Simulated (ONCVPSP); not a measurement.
# Building the ONCV potential for chlorine (Cl) (PBE, scalar-relativistic).

```json
{
  "Element": "Cl (Z = 17)",
  "Generator": "ONCVPSP 4.0.1",
  "Type": "optimised norm-conserving Vanderbilt (ONCV)",
  "Functional": "PBE",
  "Relativity": "scalar-relativistic",
  "Frozen core": "[Ne]",
  "Valence charge": "7",
  "Reference configuration": "3s1 3p6",
  "Partial waves": "3s: rc 0.95 bohr, ncon 4, nbas 7, qcut 5.3 1/bohr, 3 projectors, debl 3 Ha; 3p: rc 1.50 bohr, ncon 4, nbas 7, qcut 5.4 1/bohr, 2 projectors, debl 0.8 Ha",
  "Local potential": "polynomial inside 0.80 bohr (lpopt 5, dvloc0 0 Ha)",
  "Core correction": "Teter function, fcfact 2.25, rcfact 1.6"
}
```

All-electron outer shells of the reference configuration (PBE, scalar-relativistic, ld1.x):

```json
{"shell": "2s", "level (eV)": "-254.06", "outermost node (bohr)": "0.12", "outermost maximum (bohr)": "0.36"}
{"shell": "2p", "level (eV)": "-192.98", "outermost node (bohr)": "–", "outermost maximum (bohr)": "0.30"}
{"shell": "3s", "level (eV)": "-21.35", "outermost node (bohr)": "0.55", "outermost maximum (bohr)": "1.27"}
{"shell": "3p", "level (eV)": "-9.14", "outermost node (bohr)": "0.53", "outermost maximum (bohr)": "1.43"}
```

Is a potential produced?

No. ONCVPSP 4.0.1 stopped with "optimize: ERROR ps0norm > uunorm, code will stop": the continuity conditions at rc already need more norm inside rc than the all-electron wave has, so norm conservation cannot be met. It happened in the s channel.

Time and hardware: the ONCVPSP run behind this lasted 0.25 s of wall time on one thread (processor not recorded).
